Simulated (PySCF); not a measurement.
Here is a job for PySCF.
```python
from pyscf import gto, scf, mp

mol = gto.Mole()
mol.atom = '''
    C     2.29543035   -0.42188650    0.88091911
    C     1.54687568   -0.12613041   -0.30740884
    C     0.44108727    0.75680225   -0.37829350
    C    -0.90194634   -0.14409589   -0.44833763
    C    -2.03577948    0.78987965   -0.82814170
    C    -1.14412838   -0.80856534    0.89116790
    H     1.89950399    0.04152958    1.78174322
    H     2.45016213   -1.49840188    1.00849411
    H     3.32128993   -0.05749335    0.71705600
    H     1.81589724   -0.67091439   -1.20884089
    H     0.34293602    1.41933969    0.47999586
    H     0.41596813    1.30253246   -1.32235156
    H    -0.76064403   -0.89341325   -1.22977201
    H    -2.95580036    0.20929256   -0.87509104
    H    -2.17059757    1.57422415   -0.08800864
    H    -1.88251881    1.24515936   -1.80259631
    H    -1.21936354   -0.07509573    1.69032791
    H    -2.09266880   -1.34083820    0.84739689
    H    -0.37339901   -1.53194351    1.14221433
'''
mol.basis = '6-311g**'
mol.charge = 1
mol.verbose = 3
mol.build()

mf = scf.RHF(mol)
mf.kernel()

pt = mp.MP2(mf, frozen=6)
pt.kernel()
print('E(MP2) = %.10f' % pt.e_tot)
```

Question: What nuclear repulsion energy does MP2/6-311G** in PySCF give?

Answer: 249.5145 Eh

Question: What SCF-reference Mulliken (on the basis functions themselves) charges in atom order does MP2/6-311G** give?

Answer: C1 -0.26, C2 0.18, C3 -0.28, C4 -0.27, C5 -0.21, C6 -0.20, H7 0.17, H8 0.19, H9 0.20, H10 0.21, H11 0.18, H12 0.20, H13 0.15, H14 0.14, H15 0.12, H16 0.12, H17 0.12, H18 0.15, H19 0.10

Question: Estimate the SCF-reference HOMO energy that MP2/6-311G** returns for this input.

Answer: -17.13 eV

Question: What is the computed MP2 correlation energy (MP2/6-311G**)?

Answer: -0.8819 Eh

Question: What is the computed SCF-reference HOMO-LUMO gap (MP2/6-311G**)?

Answer: 12.69 eV
